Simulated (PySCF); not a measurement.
# Computed properties of MoOF4, SMILES [O]=[Mo]([F])([F])([F])[F], multiplicity 1

MoOF4, SMILES [O]=[Mo]([F])([F])([F])[F], multiplicity 1. Geometry: r2SCAN-D4/def2-SVP. The multiplicity is an assumed one; other spin states were not compared. The isomer is the one that the SMILES or the coordinates give; other isomers of the formula were not compared. The def2 effective core potentials stand for the cores of Mo; spin–orbit coupling is left out. The values are those of a single conformer. All values are computed for the isolated molecule unless a solvent is named; none is compared with measurement here.

**Structure.** The optimised structure is a trigonal bipyramid with oxygen on the axis (C3v symmetry). The known gas-phase molecule is instead a square pyramid with apical oxygen (C4v), which was not computed here, so all values below belong to the trigonal-bipyramidal form. All 12 harmonic modes at r2SCAN-D4/def2-SVP (PySCF) are real, so it is a local minimum. With heavy atoms numbered as in [Mo:1](=[O:2])([F:3])([F:4])([F:5])[F:6], the shortest bond between them is Mo1–O2 at 1.685 Å and the longest Mo1–F3 at 1.906 Å.

**Vibrations.** The strongest infrared lines (harmonic, unscaled, degenerate partners summed) lie at 757 cm⁻¹ (330 km/mol, F 77 %, Mo 23 %), 1031 cm⁻¹ (181 km/mol, O 85 %, Mo 15 %), 633 cm⁻¹ (82 km/mol, F 89 %, Mo 9 %). The softest mode is at 57 cm⁻¹ and the zero-point energy is 7.8 kcal/mol.

**Electronic structure.** CAM-B3LYP/def2-TZVP (PySCF) places the frontier levels at -12.67 and -3.27 eV, a gap of 9.40 eV, and gives a dipole moment of 1.14 D and a mean polarisability of 41.5 bohr³. PBE/def2-TZVP (PySCF) at the same geometry gives -9.15 and -4.85 eV, so its gap is 5.10 eV narrower. An orbital gap is neither the optical nor the fundamental gap.

**Excitations.** TDDFT-PBE0/def2-SVPD (PySCF) has S1 at 4.76 eV (261 nm, f = 0.003, weak); the most intense of the 10 singlets computed lies at 5.68 eV (f = 0.005). Strengths of degenerate partners are summed. T1 (TDA) is at 4.01 eV. No vertical singlet excitation falls in the visible range (under 3.1 eV).
